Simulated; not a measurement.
The numbers below are computed, except where a source is named.
I XXI, 33 electrons, occupied as [Ar] 3d10 4s2 4p3 (the NIST ground configuration).

Level of theory: Dirac Kohn-Sham, relativistic LDA (MacDonald-Vosko exchange, VWN5 correlation), spin-unpolarised, spherical densities, finite nucleus; open shells fill j = l - 1/2 first; Fermi nuclear charge, rms radius 4.75 fm (a radial shooting solver on a logarithmic mesh with Libxc functionals).

Energy parts (hartree):
| part | energy |
|---|---|
| total | -6933.40788 |
| kinetic | 7338.16998 |
| electron-nucleus | -16150.56380 |
| Hartree | 2024.44161 |
| exchange-correlation | -145.45568 |

Orbitals (lengths in bohr, moments of r in powers of bohr):
orbital  occ.  eigenvalue (hartree)      <r>  <1/r>      <r^4>
1s1/2       2             -1224.986  0.02733  56.61  2.680e-06
2s1/2       2             -206.9448   0.1170  13.24  0.0004520
2p1/2       2             -195.7697  0.09858  13.22  0.0002875
2p3/2       4             -184.8756   0.1042  12.20  0.0003443
3s1/2       2             -57.26602   0.3117  4.768    0.01865
3p1/2       2             -52.62210   0.3010  4.688    0.01752
3p3/2       4             -50.51790   0.3121  4.436    0.02004
3d3/2       4             -42.33833   0.2812  4.304    0.01562
3d5/2       6             -41.88686   0.2847  4.239    0.01628
4s1/2       2             -23.88887   0.6671  2.151     0.3485
4p1/2       2             -22.10649   0.6762  2.082     0.3781
4p3/2       1             -21.54193   0.6934  2.007     0.4165
4d3/2       0             -18.56008   0.7067  1.880     0.4768
4d5/2       0             -18.44571   0.7116  1.863     0.4893
5s1/2       0             -13.01640    1.177  1.216      3.214

The highest occupied level is 4p3/2 at -586.19 eV. The electron density at the nucleus is 2.465e+05 e/bohr^3. For comparison, the ionisation energy in NIST's Atomic Spectra Database is 601 eV (theoretical). In exact Kohn-Sham theory the highest level is minus the ionisation energy, but local and semilocal functionals leave it too shallow, through self-interaction and a potential that decays too fast; potentials with the right tail come closer.

Beside tabulated values, note that spin-unpolarised runs miss the spin-polarisation part of the exchange energy of open shells.

The calculation behind this needed 0.1 s on one thread (processor not recorded).
